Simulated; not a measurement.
Reactions of `BCBCC`.

Calculated with an electronic-structure code (gas phase, PBE0-D4/def2-TZVP geometries, no zero-point term in ΔE). CBS: MP2 limit from def2 TZ/QZ plus the TZ coupled-cluster correction, frozen cores. This one scheme is used for every species. Functionals use def2-TZVPP. Triplets are unrestricted, without spin–orbit coupling. Elements past krypton have def2 core potentials. For Sb outer-core shells are correlated without core-valence functions, which leaves a few kJ/mol of doubt a bond. One conformer a species, not always the lowest.

```
                                              reaction  CCSD(T)/CBS(def2) (kcal/mol)
         `BCBCC` + `BN[SiH3]` → `BN([SiH3])CC` + `BCB`                             ?
                           `BCBCC` + H₂ → `BCB` + `CC`                          -3.8
                     `BCBCC` + CH₃NH₂ → `CCBNC` + `BC`                             ?
                  `BCBCC` → `BBCC` + `[CH2]` (triplet)                         122.3
`BCBCC` + `[CH3][SbH][SH]` → `C[S][SbH][CH3]` + `BCBC`                           0.7
                     `BCBCC` + `C#C` → `BCBCC#C` + CH₄                          -8.1
                           `BCBCC` + H₂ → `CBCC` + BH₃                             ?
                   `BCBCC` + `CNC` → `CCN(C)C` + `BCB`                          12.9
             `BCBCC` + `F[SiH3]` → `BCB[SiH2]F` + `CC`                           5.3
                      `BCBCC` + CH₃SH → `CCBSC` + `BC`                         -19.5
```

Fill in the missing values. (Best estimate.)

Computed: `BCBCC` + `BN[SiH3]` → `BN([SiH3])CC` + `BCB`: +16.4 kcal/mol; `BCBCC` + CH₃NH₂ → `CCBNC` + `BC`: -31.5 kcal/mol; `BCBCC` + H₂ → `CBCC` + BH₃: +1.2 kcal/mol.

Largest T1 diagnostic: 0.016, for `BCBCC#C`.

Wall-clock times of runs on species here (2 to 16 atoms): PBE0-D4/def2-TZVPP single point (25 runs), 0.05 to 9 s each on 2 to 4 threads; PBE0-D4/def2-TZVP vibrational analysis (21 runs), 0.15 s to 7.2 min each on 2 to 4 threads, plus one NVIDIA H100 GPU for one of the runs. They ran on various AMD EPYC, Arm Neoverse and Intel Xeon processors (where recorded). Some hosts and some GPUs were shared, and the program was a development build.
